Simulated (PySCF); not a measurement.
3,4-difluoro-2H-oxete (C3H2F2O), SMILES FC1=C(CO1)F. Geometry: PBE-D3(BJ)/def2-SVP.

Calculation: PBE-D3(BJ)/def2-SVP (PySCF).

Harmonic wavenumbers (cm⁻¹): 237, 275, 293, 479, 555, 694, 757, 882, 965, 1054, 1073, 1167, 1283, 1377, 1421, 1834, 3005, 3078. Rotational constants (GHz): 5.459, 3.633, 2.214; symmetry number 1.

Task: Work out the zero-point energy and the ideal-gas rigid-rotor harmonic-oscillator thermochemistry at 298.15 K and 1 atm.

Result: ZPE = ½ Σ hcν = ½ × 20429 cm⁻¹ = 29.20 kcal/mol. H − E(el) = 32.97 kcal/mol. Entropy in cal/(mol K): translation 39.47, rotation 26.40, vibration 7.17, total 73.03. G − E(el) = 11.20 kcal/mol. Cp = 19.32 cal/(mol K).
